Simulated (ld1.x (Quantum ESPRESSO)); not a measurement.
## Scattering properties, RRKJ potential for Md

```
Element                 : mendelevium
Generator               : ld1.x (Quantum ESPRESSO) 7.5
Type                    : norm-conserving RRKJ (Kleinman–Bylander form)
Functional              : LDA (PZ)
Relativity              : scalar-relativistic
Frozen core             : [Xe] 4f14 5d10
Valence charge          : 23
Reference configuration : 5f13 6s2 6p6 6d0 7s2 7p0
Partial waves           : 6p (bound): rc 2.25 bohr; 6d (bound, empty): rc 3.10 bohr; 5f (bound): rc 1.45 bohr; 6s (bound): rc 1.40 bohr
Local potential         : the s channel
Core correction         : none
```

Occupied shells without a wave of their own: 7s. They enter only through the test configuration that unscreens the potential.

The phase is arctan(r·u′/u) with u = r·R(r), unwrapped; energies in Ry, scanned from -7 to 5 Ry. A pole is an energy at which the radial function vanishes at the test radius. The pseudo phase is shifted by a multiple of π to meet the all-electron one at the reference energy, and phase errors are pseudo minus all-electron; the curves can meet again beyond the range given. Levels narrower than the energy grid can be missing from the lists of poles.

Problem. For each channel, where are the poles, and over which energies does the pseudopotential scatter like the atom?

Solution.

| channel | radius (bohr) | reference energy (Ry) | poles, all-electron | poles, pseudo | unbroken range about the reference energy with phases within 0.05 rad | phase error 1 Ry above the reference energy (rad) |
| --- | --- | --- | --- | --- | --- | --- |
| s | 3.33 | -4.58 | -4.57, 1.05 | -4.57, 0.99 | below -0.4 | -0.000 |
| p | 3.33 | -1.87 | -1.81, 2.58 | -1.81, 2.41 | below 0.3 | -0.001 |
| d | 3.33 | -0.04 | 0.61, 4.88 | 0.61, 4.88 | below 2.2 | +0.001 |
| f | 3.33 | -0.41 | -0.39, 3.05 | -0.39, 3.09 | below 4.6 | +0.001 |

Phases in the d channel:

```json
{"E (Ry)": "-7.00", "all-electron": "1.457", "pseudo": "1.457"}
{"E (Ry)": "-6.74", "all-electron": "1.455", "pseudo": "1.455"}
{"E (Ry)": "-6.48", "all-electron": "1.452", "pseudo": "1.452"}
{"E (Ry)": "-6.22", "all-electron": "1.450", "pseudo": "1.450"}
{"E (Ry)": "-5.96", "all-electron": "1.447", "pseudo": "1.447"}
{"E (Ry)": "-5.70", "all-electron": "1.444", "pseudo": "1.444"}
{"E (Ry)": "-5.44", "all-electron": "1.441", "pseudo": "1.441"}
{"E (Ry)": "-5.18", "all-electron": "1.438", "pseudo": "1.438"}
{"E (Ry)": "-4.92", "all-electron": "1.435", "pseudo": "1.435"}
{"E (Ry)": "-4.66", "all-electron": "1.431", "pseudo": "1.431"}
{"E (Ry)": "-4.40", "all-electron": "1.427", "pseudo": "1.427"}
{"E (Ry)": "-4.14", "all-electron": "1.422", "pseudo": "1.422"}
{"E (Ry)": "-3.88", "all-electron": "1.417", "pseudo": "1.417"}
{"E (Ry)": "-3.62", "all-electron": "1.411", "pseudo": "1.411"}
{"E (Ry)": "-3.36", "all-electron": "1.405", "pseudo": "1.405"}
{"E (Ry)": "-3.10", "all-electron": "1.398", "pseudo": "1.398"}
{"E (Ry)": "-2.84", "all-electron": "1.390", "pseudo": "1.390"}
{"E (Ry)": "-2.58", "all-electron": "1.380", "pseudo": "1.380"}
{"E (Ry)": "-2.32", "all-electron": "1.369", "pseudo": "1.369"}
{"E (Ry)": "-2.06", "all-electron": "1.356", "pseudo": "1.356"}
{"E (Ry)": "-1.80", "all-electron": "1.339", "pseudo": "1.339"}
{"E (Ry)": "-1.54", "all-electron": "1.318", "pseudo": "1.318"}
{"E (Ry)": "-1.28", "all-electron": "1.289", "pseudo": "1.289"}
{"E (Ry)": "-1.02", "all-electron": "1.247", "pseudo": "1.247"}
{"E (Ry)": "-0.76", "all-electron": "1.178", "pseudo": "1.178"}
{"E (Ry)": "-0.50", "all-electron": "1.041", "pseudo": "1.041"}
{"E (Ry)": "-0.24", "all-electron": "0.632", "pseudo": "0.632"}
{"E (Ry)": "0.02", "all-electron": "-0.700", "pseudo": "-0.700"}
{"E (Ry)": "0.28", "all-electron": "-1.348", "pseudo": "-1.348"}
{"E (Ry)": "0.54", "all-electron": "-1.541", "pseudo": "-1.540"}
{"E (Ry)": "0.80", "all-electron": "-1.640", "pseudo": "-1.639"}
{"E (Ry)": "1.06", "all-electron": "-1.714", "pseudo": "-1.713"}
{"E (Ry)": "1.32", "all-electron": "-1.788", "pseudo": "-1.785"}
{"E (Ry)": "1.58", "all-electron": "-1.881", "pseudo": "-1.876"}
{"E (Ry)": "1.84", "all-electron": "-2.028", "pseudo": "-2.016"}
{"E (Ry)": "2.10", "all-electron": "-2.329", "pseudo": "-2.298"}
{"E (Ry)": "2.36", "all-electron": "-3.054", "pseudo": "-2.979"}
{"E (Ry)": "2.62", "all-electron": "-3.897", "pseudo": "-3.847"}
{"E (Ry)": "2.88", "all-electron": "-4.268", "pseudo": "-4.246"}
{"E (Ry)": "3.14", "all-electron": "-4.431", "pseudo": "-4.420"}
{"E (Ry)": "3.40", "all-electron": "-4.521", "pseudo": "-4.514"}
{"E (Ry)": "3.66", "all-electron": "-4.579", "pseudo": "-4.574"}
{"E (Ry)": "3.92", "all-electron": "-4.620", "pseudo": "-4.617"}
{"E (Ry)": "4.18", "all-electron": "-4.651", "pseudo": "-4.649"}
{"E (Ry)": "4.44", "all-electron": "-4.677", "pseudo": "-4.675"}
{"E (Ry)": "4.70", "all-electron": "-4.699", "pseudo": "-4.698"}
{"E (Ry)": "4.96", "all-electron": "-4.718", "pseudo": "-4.718"}
```

Cost: the run behind this needed 4.1 s of wall time on one thread (processor not recorded).
